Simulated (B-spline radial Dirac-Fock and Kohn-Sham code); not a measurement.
The computed values come from a radial finite-basis atomic code: ΔSCF Dirac-Fock with Breit, self-energy and vacuum polarisation, finite nucleus, configuration average. Correlation energy is missing from these numbers.

Q: An atom or ion in its tabulated ground configuration has these computed binding energies (the last is its least bound level). Which is it?

```
level  binding energy (eV)
   2s              29646.4
2p1/2              28670.9
4p3/2               1882.4
4d3/2               1557.9
4d5/2               1483.5
4f5/2               1054.5
   5f                370.2
```

A: No¹⁸⁺: Z = 102 with 84 electrons, [Xe] 4f14 5d10 5f4 6s2.

Q: An atom or ion in its tabulated ground configuration has these computed binding energies (the last is its least bound level). Which is it?

| level | binding energy (eV) |
| --- | --- |
| 1s | 68616.1 |
| 2s | 12900.8 |
| 3p1/2 | 3668.0 |
| 3d3/2 | 2989.2 |
| 3d5/2 | 2930.0 |
| 4p1/2 | 1524.4 |
| 4d | 1268.6 |

A: Ta³¹⁺: Z = 73 with 42 electrons, [Kr] 4d6. The hydrogen-like estimate √(E/Ry) = 71.0 for the K level lies 2.0 below Z (screening lowers it, relativity raises it); the outermost level, at 1268.6 eV, fixes the charge.

Q: An atom or ion in its tabulated ground configuration has these computed binding energies (the last is its least bound level). Which is it?

```
level  binding energy (eV)
   2s              27604.1
4d3/2               1091.0
   5s                476.6
5d3/2                173.7
5d5/2                159.4
   6s                83.46
   5f                23.38
```

A: Fm²⁺: Z = 100 with 98 electrons, [Rn] 5f12.

Q: Identify the element and charge state from the binding energies below (tabulated ground configuration; the least bound level is included).

```tsv
level	binding energy (eV)
L2	8343.7
M2	1858.6
M3	1703.9
N3	381.0
O1	128.9
O2,3	102.6
N6,7	90.59
```

A: Tb⁶⁺: Z = 65 with 59 electrons, [Kr] 4d10 4f8 5s2 5p3.
